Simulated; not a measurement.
`CO[Si](Cl)(Cl)Cl` and `CO[SiH](Cl)Cl` differ in one atom or group.

PBE0-D4/def2-TZVP geometries, multiplicity 1. Each molecule was computed in one conformer, which needn't be the lowest.

| property | `CO[Si](Cl)(Cl)Cl` |
| --- | --- |
| HOMO energy (PBE/def2-TZVPP) / eV | -7.49 |
| HOMO–LUMO gap (ωB97M-V/def2-TZVPP) / eV | 13.58 |
| size of the dipole moment (B3LYP/def2-TZVPP) / D | 1.91 |
| zero-point energy (PBE0-D4/def2-TZVP) / kJ/mol | 127.5 |
| LUMO energy (ωB97M-V/def2-TZVPP) / eV | 2.18 |
| size of the dipole moment (ωB97M-V/def2-TZVPP) / D | 1.90 |

**Question.** Give the same properties after the change, and the shifts. (Best estimate.)

**Answer.** Computed: 
```csv
property,`CO[SiH](Cl)Cl`,shift
HOMO energy (PBE/def2-TZVPP) / eV,-7.34,0.15
HOMO–LUMO gap (ωB97M-V/def2-TZVPP) / eV,13.71,0.13
size of the dipole moment (B3LYP/def2-TZVPP) / D,1.38,-0.53
zero-point energy (PBE0-D4/def2-TZVP) / kJ/mol,145.4,17.9
LUMO energy (ωB97M-V/def2-TZVPP) / eV,2.49,0.31
size of the dipole moment (ωB97M-V/def2-TZVPP) / D,1.39,-0.51
```

With PBE0 the HOMO rises by 0.18 eV and the LUMO rises by 0.48 eV, so the gap widens by about 0.30 eV. PBE moves the HOMO by 0.15 eV and ωB97M-V by 0.19 eV. Dipoles are sizes alone; their direction can turn.

B3LYP here is the variant with VWN-RPA as its local correlation; programs differ in this.

Positive LUMOs are unbound, so they and the gaps depend on the basis.

Wall-clock times of runs on species here (9 atoms): PBE0-D4/def2-TZVPP single point (2 runs), 3.3 to 5.5 s each; B97M-V/def2-TZVPP single point (2 runs), 10 to 12 s each; PBE0-D4/def2-TZVP relaxation (2 runs), 27 to 37 s each; PBE0-D4/def2-TZVP vibrational analysis (2 runs), 2.3 to 3.6 min each. They ran on 4 threads of Arm Neoverse V1. The hosts were shared, so the times are rough. The program was a development build.
